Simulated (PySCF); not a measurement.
Isomers of C4H6F2O2.

All values: PBE0/pcSseg-1 (PySCF) at GFN2-xTB geometries, gas phase, one conformer each.

(1) Rank by the highest IAO charge on any atom, lowest value first.
A. `[F:1][C:2]1([F:3])[CH2:4][O:5][CH2:6][O:7][CH2:8]1` with F1–C2–C4–O5 79°, C2–C4–O5–C6 53°, C4–O5–C6–O7 -62°, O5–C6–O7–C8 62° (5,5-difluoro-1,3-dioxane)
B. `[CH2:1]=[C:2]([F:3])[O:4][CH2:5][O:6][CH2:7][F:8]` with C1–C2–O4–C5 180°, C2–O4–C5–O6 -174°, O4–C5–O6–C7 -69°, C5–O6–C7–F8 -70°
C. `[CH3:1][O:2]/[CH:3]=[CH:4]/[O:5][CH:6]([F:7])[F:8]` with C1–O2–C3–C4 -2°, C3–C4–O5–C6 20°, C4–O5–C6–F7 164°
D. `[F:1][C:2]1([F:3])[O:4][CH2:5][CH2:6][CH2:7][O:8]1` with F1–C2–O4–C5 176°, C2–O4–C5–C6 -53°, O4–C5–C6–C7 54°, C5–C6–C7–O8 -54°
E. `[CH3:1][O:2][C@H:3]([CH2:4][F:5])[C:6](=[O:7])[F:8]` with C1–O2–C3–C4 -172°, O2–C3–C4–F5 167°, O2–C3–C6–O7 20°

(2) Rank by the highest Hirshfeld charge on any atom, lowest value first.
A. `[CH3:1][O:2][C@H:3]([CH2:4][F:5])[C:6](=[O:7])[F:8]` with C1–O2–C3–C4 -172°, O2–C3–C4–F5 167°, O2–C3–C6–O7 20°
B. `[CH3:1][C@@:2]1([O:3][CH:4]([F:5])[F:6])[CH2:7][O:8]1` with C1–C2–O3–C4 -88°, C2–O3–C4–F5 -157°
C. `[CH2:1]=[C:2]([F:3])[O:4][CH2:5][O:6][CH2:7][F:8]` with C1–C2–O4–C5 180°, C2–O4–C5–O6 -174°, O4–C5–O6–C7 -69°, C5–O6–C7–F8 -70°
D. `[O:1]=[C:2]([OH:3])[CH2:4][CH2:5][CH:6]([F:7])[F:8]` with O1–C2–O3–H 0°, O1–C2–C4–C5 3°, C2–C4–C5–C6 -68°, C4–C5–C6–F7 -59°
E. `[F:1][C:2]1([F:3])[CH2:4][O:5][CH2:6][O:7][CH2:8]1` with F1–C2–C4–O5 79°, C2–C4–O5–C6 53°, C4–O5–C6–O7 -62°, O5–C6–O7–C8 62°
F. `[F:1][C:2]1([F:3])[O:4][CH2:5][CH2:6][CH2:7][O:8]1` with F1–C2–O4–C5 176°, C2–O4–C5–C6 -53°, O4–C5–C6–C7 54°, C5–C6–C7–O8 -54°

(3) Rank by LUMO energy, highest first.
A. `[CH3:1][O:2][C@H:3]([CH2:4][F:5])[C:6](=[O:7])[F:8]` with C1–O2–C3–C4 -172°, O2–C3–C4–F5 167°, O2–C3–C6–O7 20°
B. `[F:1][C:2]1([F:3])[O:4][CH2:5][CH2:6][CH2:7][O:8]1` with F1–C2–O4–C5 176°, C2–O4–C5–C6 -53°, O4–C5–C6–C7 54°, C5–C6–C7–O8 -54°
C. `[O:1]=[C:2]([OH:3])[CH2:4][CH2:5][CH:6]([F:7])[F:8]` with O1–C2–O3–H 0°, O1–C2–C4–C5 3°, C2–C4–C5–C6 -68°, C4–C5–C6–F7 -59°
D. `[CH3:1][O:2]/[CH:3]=[CH:4]/[O:5][CH:6]([F:7])[F:8]` with C1–O2–C3–C4 -2°, C3–C4–O5–C6 20°, C4–O5–C6–F7 164°
E. `[CH3:1][C@@:2]1([O:3][CH:4]([F:5])[F:6])[CH2:7][O:8]1` with C1–C2–O3–C4 -88°, C2–O3–C4–F5 -157°

## Answers

(1) B (+0.465 e), A (+0.542 e), E (+0.592 e), C (+0.609 e), D (+0.862 e).

(2) C (+0.157 e), E (+0.172 e), B (+0.200 e), D (+0.222 e), A (+0.232 e), F (+0.286 e).

(3) E (1.57 eV), B (1.16 eV), D (0.71 eV), C (-0.06 eV), A (-0.87 eV).

All values together:

```tsv
SMILES	μ (D)	HOMO (eV)	LUMO (eV)	lowest IAO charge (e)	highest IAO charge (e)	lowest Hirshfeld charge (e)	highest Hirshfeld charge (e)
FC1(F)COCOC1	2.26	-8.07	1.22	-0.386 (O)	+0.542 (C)	-0.146 (O)	+0.172 (C)
O=C(O)CCC(F)F	3.06	-8.46	-0.06	-0.478 (O)	+0.535 (C)	-0.257 (O)	+0.222 (C)
C[C@@H]1O[C@H]1OC(F)F	3.03	-8.68	1.58	-0.440 (C)	+0.608 (C)	-0.157 (O)	+0.202 (C)
C[C@@]1(OC(F)F)CO1	2.98	-8.70	1.57	-0.449 (C)	+0.603 (C)	-0.151 (O)	+0.200 (C)
CO[C@H](CF)C(=O)F	2.94	-8.37	-0.87	-0.380 (O)	+0.592 (C)	-0.211 (O)	+0.232 (C)
CO/C=C/OC(F)F	3.35	-6.76	0.71	-0.321 (O)	+0.609 (C)	-0.122 (O)	+0.204 (C)
FC1(F)OCCCO1	4.58	-8.65	1.16	-0.374 (O)	+0.862 (C)	-0.148 (O)	+0.286 (C)
C=C(F)OCOCF	0.82	-6.96	0.82	-0.452 (C)	+0.465 (C)	-0.175 (C)	+0.157 (C)
```

Conformers: `[F:1][C:2]1([F:3])[CH2:4][O:5][CH2:6][O:7][CH2:8]1` with F1–C2–C4–O5 79°, C2–C4–O5–C6 53°, C4–O5–C6–O7 -62°, O5–C6–O7–C8 62°; `[O:1]=[C:2]([OH:3])[CH2:4][CH2:5][CH:6]([F:7])[F:8]` with O1–C2–O3–H 0°, O1–C2–C4–C5 3°, C2–C4–C5–C6 -68°, C4–C5–C6–F7 -59°; `[CH3:1][C@@H:2]1[O:3][C@H:4]1[O:5][CH:6]([F:7])[F:8]` with O3–C4–O5–C6 -64°, C4–O5–C6–F7 166°; `[CH3:1][C@@:2]1([O:3][CH:4]([F:5])[F:6])[CH2:7][O:8]1` with C1–C2–O3–C4 -88°, C2–O3–C4–F5 -157°; `[CH3:1][O:2][C@H:3]([CH2:4][F:5])[C:6](=[O:7])[F:8]` with C1–O2–C3–C4 -172°, O2–C3–C4–F5 167°, O2–C3–C6–O7 20°; `[CH3:1][O:2]/[CH:3]=[CH:4]/[O:5][CH:6]([F:7])[F:8]` with C1–O2–C3–C4 -2°, C3–C4–O5–C6 20°, C4–O5–C6–F7 164°; `[F:1][C:2]1([F:3])[O:4][CH2:5][CH2:6][CH2:7][O:8]1` with F1–C2–O4–C5 176°, C2–O4–C5–C6 -53°, O4–C5–C6–C7 54°, C5–C6–C7–O8 -54°; `[CH2:1]=[C:2]([F:3])[O:4][CH2:5][O:6][CH2:7][F:8]` with C1–C2–O4–C5 180°, C2–O4–C5–O6 -174°, O4–C5–O6–C7 -69°, C5–O6–C7–F8 -70°.

Cost: 8 timed runs behind this (PBE0/pcSseg-1 NMR shielding; inputs of 14 atoms) took 18 to 46 s of wall time each (median 25 s), on one thread of various Arm Neoverse and Intel Xeon processors (where recorded). Some hosts were shared with other jobs.
